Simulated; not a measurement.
`C/C(O)=C(\C)Cl` + `S[SiH2][GeH3]` → `CS[SiH2][GeH3]` + `C/C(O)=C/Cl`  (substitution at a C–C bond)

Program: an electronic-structure code. Geometries: PBE0-D4/def2-TZVP. ΔE: electronic, gas phase. CCSD(T)/CBS is the MP2 limit (def2-TZVPP, def2-QZVPP) plus CCSD(T) − MP2 in def2-TZVPP, frozen cores. Double bonds are as drawn, so ΔE can hold a change between cis and trans. Functionals use def2-TZVPP. B3LYP here is the variant with VWN-RPA as its local correlation; programs differ in this. For Ge outer-core shells are correlated without core-valence functions, which leaves a few kJ/mol of doubt a bond. Scalar relativity is left out up to krypton. Each species was taken in one conformer, which may not be the lowest.

```
             level  ΔE (eV)
           PBE0-D4     0.21
           ωB97M-V     0.21
               PBE     0.19
            r2SCAN     0.21
              PBE0     0.21
             B3LYP     0.19
CCSD(T)/def2-TZVPP     0.23
     MP2/CBS(def2)     0.22
```

Problem. What does CCSD(T)/CBS give? (An estimate is asked.)

Solution. Computed: +0.22 eV. The listed levels differ from it by -0.01, -0.01, -0.03, -0.01, -0.01, -0.03, 0.01, 0.00 eV.

Largest T1 diagnostic among the species: 0.012.

In def2-TZVPP, CCSD(T) changes the Hartree–Fock value by +0.06 eV (the triples alone add +0.00 eV) and MP2 changes it by +0.07 eV.

CCSD(T)/CBS has its own doubt, a few kJ/mol and more with outer-core shells, so smaller differences from it don't rank the levels.

Wall-clock times of runs on species here (9 to 13 atoms): PBE0-D4/def2-TZVPP single point (4 runs), 1.9 to 8.5 s each on 2 to 4 threads, plus one NVIDIA H100 GPU for one of the runs; PBE0-D4/def2-TZVP vibrational analysis (3 runs), 89 s to 4.4 min each on 2 to 4 threads. They ran on various AMD EPYC, Arm Neoverse and Intel Xeon processors. The hosts and some GPUs were shared, so the times are rough. The program was a development build.
